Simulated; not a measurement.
Problem. These are the eigenvalues of the occupied orbitals of an atom or ion with whole-number occupations (hartree). Method: Dirac Kohn-Sham, PBE, spin-unpolarised, spherical densities, point nucleus; computed with a radial shooting solver on a logarithmic mesh with Libxc functionals.

| orbital | eigenvalue |
|---|---|
| 1s1/2 | -4642.771 |
| 2s1/2 | -1080.131 |
| 2p1/2 | -1054.222 |
| 2p3/2 | -902.4022 |
| 3s1/2 | -433.0873 |
| 3p1/2 | -423.6289 |
| 3p3/2 | -382.4256 |

Which element is it, and in what charge state? The configuration may be excited. Open shells, if any, are shared by 2j + 1.

Solution. Z = 93, neptunium, charge +78: Np78+ in [Ne] 3s2 3p3. The list shows which subshells hold electrons but not how many an open one holds; the 1s level, -4642.8 hartree, gives Z - s = 96.4 by -(Z - s)^2/2, which with screening and relativity narrows Z to a few neighbours, and the depths of the outer levels then fix element, charge and occupations together.

The calculation behind this took 0.06 s of wall time on one thread (processor not recorded).
